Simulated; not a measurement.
Reactions of BFH$_{4}$N$_{2}$, SMILES `NB(N)F`.

Isolated molecules relaxed with PBE0-D4/def2-TZVP; ΔE leaves out vibrations. CCSD(T)/CBS adds triple-zeta CCSD(T) − MP2 to the extrapolated MP2 energy (def2 sets, frozen cores). This one scheme is used for every species. Functionals use def2-TZVPP. def2 core potentials past Kr. For Hf, Sn, Ti outer-core shells are correlated without core-valence functions, which leaves a few kJ/mol of doubt a bond. Scalar relativity is left out up to krypton. One conformer a species, not always the lowest.

| reaction | PBE0-D4 (kcal/mol) | ωB97X-V (kcal/mol) | CCSD(T)/CBS(def2) (kcal/mol) |
| --- | --- | --- | --- |
| `NB(N)F` + `C[O][Ti]([SH])([Cl])[Cl]` → `COB(N)N` + `[F][Ti]([SH])([Cl])[Cl]` | 5.7 | 5.0 | 7.3 |
| `NB(N)F` + CH₃OH → `COB(N)N` + H–F | 7.2 | 7.8 | 6.1 |
| `NB(N)F` + `Cl[SiH2][SiH](Cl)Cl` → `NB(F)[SiH2]Cl` + `N[SiH](Cl)Cl` | 8.5 | 6.7 | 6.9 |
| `NB(N)F` + `O[Si]O[SiH3]` → `NB(N)O[SiH3]` + `O[Si]F` | -0.1 | -0.5 | -0.7 |
| `NB(N)F` + H₂ → `NBF` + NH₃ | 15.6 | 15.3 | 15.2 |
| `NB(N)F` + `CC(C)[O][Hf]([OH])([OH])[F]` → `CC(C)OB(N)N` + `[OH][Hf]([OH])([F])[F]` | -2.8 | -3.2 | -1.9 |
| `NB(N)F` + `[CH3][SnH2][CH]=O` → `[CH3][SnH2][B](N)F` + `NC=O` | 4.3 | 5.8 | 7.9 |
| `NB(N)F` + H₂ → `NBN` + H–F | 25.7 | 26.9 | 25.6 |
| `NB(N)F` + `C[SiH2]O` → `C[SiH2]OB(N)F` + NH₃ | -8.7 | -9.3 | -9.7 |
| `NB(N)F` + `CSCO` → `CSCB(N)F` + `NO` | 55.6 | 55.1 | 56.7 |

Largest T1 diagnostic: 0.026, for `[F][Ti]([SH])([Cl])[Cl]`, so its coupled-cluster energy is less sure.

Wall-clock times of runs on species here (2 to 18 atoms): PBE0-D4/def2-TZVPP single point (27 runs), 0.05 to 10 s each on 2 to 4 threads, plus one NVIDIA H100 GPU for 5 of the runs; PBE0-D4/def2-TZVP vibrational analysis (19 runs), 0.15 s to 2.5 min each on 2 to 4 threads. They ran on various AMD EPYC, Arm Neoverse and Intel Xeon processors (where recorded). Some hosts and some GPUs were shared, and the program was a development build.
